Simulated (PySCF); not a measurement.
C6H9GaO2.
Atom-mapped SMILES: `[CH:1]1=[CH:2][O:3][Ga@@H-:4]([CH:5]2[CH2:6][CH2:7]2)[O+:8]=[CH:9]1` (hydrogens: H10 on C1; H11 on C2; H12 on Ga4; H13 on C5; H14, H15 on C6; H16, H17 on C7; H18 on C9)

Geometry (PBE0-D3(BJ)/def2-SVP, Å), atoms numbered from 1 in this order:
```xyz
18
C6H9GaO2 angstrom
C      2.413    0.432   -0.324
C      2.224   -0.122    0.948
O      1.328   -0.939    1.294
Ga    -0.156   -1.565    0.153
C     -1.718   -0.478    0.575
C     -1.590    1.024    0.660
C     -2.326    0.413   -0.486
O      0.616   -0.676   -1.430
C      1.610    0.103   -1.420
H      3.241    1.124   -0.473
H      2.934    0.173    1.743
H      0.031   -3.105   -0.014
H     -2.442   -0.917    1.271
H     -2.171    1.546    1.427
H     -0.615    1.484    0.467
H     -3.415    0.511   -0.508
H     -1.859    0.441   -1.475
H      1.863    0.563   -2.394
```

All values: PBE0/pcSseg-1 (PySCF, non-relativistic), on one gas-phase PBE0-D3(BJ)/def2-SVP geometry that isn't relaxed in the solvent. The solvent is an IEF-PCM continuum (van der Waals radii × 1.2). Specific hydrogen bonds and non-electrostatic terms are outside this model. Spin–orbit coupling is left out although an atom past zinc is present.

```
run  E − E(gas) (kJ/mol)  HOMO (eV)  HOMO–LUMO gap (eV)  dipole (D)
gas                 0.00      -7.08                5.05        2.62
  P               -20.23      -7.02                5.18        3.44
  Q                -7.86      -7.04                5.11        2.93
```

The runs were made in acetonitrile and cyclohexane. Which run belongs to which solvent?

P = acetonitrile, Q = cyclohexane. The dielectric constants are 2.017 (cyclohexane), 35.69 (acetonitrile), and the energy falls further as ε rises. In this model the ground state sees the solvent through ε alone.

How constant is the ratio of the lowering to (ε − 1)/(2ε + 1)?

```tsv
solvent	(ε − 1)/(2ε + 1)	E − E(gas) (kJ/mol)	ratio (kJ/mol)	polarisation term (kJ/mol)
cyclohexane	0.202	-7.86	-38.9	-8.28
acetonitrile	0.479	-20.23	-42.2	-23.14
```

The ratio changes by +8.5 % in size from cyclohexane to acetonitrile. The polarisation term is half the interaction of the solute with the induced surface charges.

Timing: 3 timed runs behind this (PBE0/pcSseg-1 NMR shielding; inputs of 18 atoms) took 45 to 49 s of wall time each, on one thread of Arm Neoverse V1. The hosts were shared with other jobs.
